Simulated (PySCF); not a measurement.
These 3 structures share the formula C5H8N2. Method used: PBE0-D3(BJ)/def2-SVP geometry optimisation, gas phase in PySCF. Energies are electronic, without zero-point or thermal terms, for one conformer each. No frequencies were run at this level. Point groups hold within 0.08 Å.

Task: Rank from lowest to highest electronic energy at this level (kJ/mol).
A. 1,4-dimethylimidazole, `CC1=CN(C)C=N1`
B. `[CH3:1][CH2:2][n:3]1[cH:4][cH:5][n:6][cH:7]1` with C1–C2–N3–C4 -81°
C. `[CH3:1][CH2:2][n:3]1[cH:4][cH:5][cH:6][n:7]1` with C1–C2–N3–C4 107° (1-ethylpyrazole)

Result: A (0.0), B (11.0), C (46.2).

As drawn, the highest has an N–N linkage, which the lowest lacks.

```json
{"SMILES": "Cc1cn(C)cn1", "E (Eh)": "-304.28528", "E rel (kJ/mol)": "0.0", "dipole (D)": "3.70", "point group": "Cs", "A, B, C (MHz)": "7254, 2025, 1616"}
{"SMILES": "CCn1ccnc1", "E (Eh)": "-304.28111", "E rel (kJ/mol)": "11.0", "dipole (D)": "4.18", "point group": "C1", "A, B, C (MHz)": "6862, 1966, 1724"}
{"SMILES": "CCn1cccn1", "E (Eh)": "-304.26770", "E rel (kJ/mol)": "46.2", "dipole (D)": "2.29", "point group": "C1", "A, B, C (MHz)": "6814, 2045, 1755"}
```

Time and hardware: 3 timed runs behind this (PBE0-D3(BJ)/def2-SVP geometry optimisation; inputs of 15 atoms) took 52 s to 4.3 min of wall time each, on one thread of Intel Xeon at 2.8 GHz (where recorded). Some hosts were shared, so the times are rough.
